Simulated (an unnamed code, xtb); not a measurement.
# Ranking isomers of C4H4BFSe

6 gas-phase structures of C4H4BFSe, from a drawn sample of its isomers (lower ones may exist). Each was relaxed with GFN2-xTB:

A. `Bc1c[se]c(F)c1`, a singlet
B. `Bc1cc(F)c[se]1`, a singlet
C. `Bc1ccc(F)[se]1`, a singlet
D. `Bc1[se]ccc1F`, a singlet
E. `Bc1cc[se]c1F`, a singlet
F. `Bc1c[se]cc1F`, a singlet

Problem. Make a reasoned guess at their ranking by r2SCAN-D4/def2-SVP single-point energy.

Solution. Calculated order at r2SCAN-D4/def2-SVP: D (0.000), B (0.105), C (0.179), F (0.256), E (0.363), A (0.459) eV.

Energies above the lowest of each column, in eV; the last columns are at B3LYP-D3(BJ)/def2-SVP geometries:

| structure | GFN2-xTB | HF/STO-3G | r2SCAN-D4/def2-SVP | B3LYP-D3(BJ)/def2-SVP | CCSD(T)/def2-SVP + ΔMP2/def2-TZVPP |
| --- | --- | --- | --- | --- | --- |
| D | 0.000 | 0.000 | 0.000 | 0.000 | 0.000 |
| B | 0.034 | 0.153 | 0.105 | 0.091 | 0.060 |
| C | 0.081 | 0.049 | 0.179 | 0.164 | 0.165 |
| F | 0.071 | 0.154 | 0.256 | 0.229 | 0.194 |
| E | 0.115 | 0.073 | 0.363 | 0.337 | 0.327 |
| A | 0.149 | 0.191 | 0.459 | 0.415 | 0.375 |

Every level run on D puts it lowest or level with the lowest. Flexible structures stand in one conformer each, not always the lowest. ΔMP2 is the change of the MP2 energy from the smaller to the larger basis.

Over these structures GFN2-xTB departs from r2SCAN-D4/def2-SVP by 0.096 eV on average once a common shift is removed. The r2SCAN-D4/def2-SVP energy: about 6 s on a shared host. (unnamed code, xtb 6.7.1.)

Hardware used for the timed runs behind this: 2 threads of Intel Xeon at 2.5 GHz (Skylake/Cascade Lake). The machines were shared with other jobs. The unnamed code was a development build.
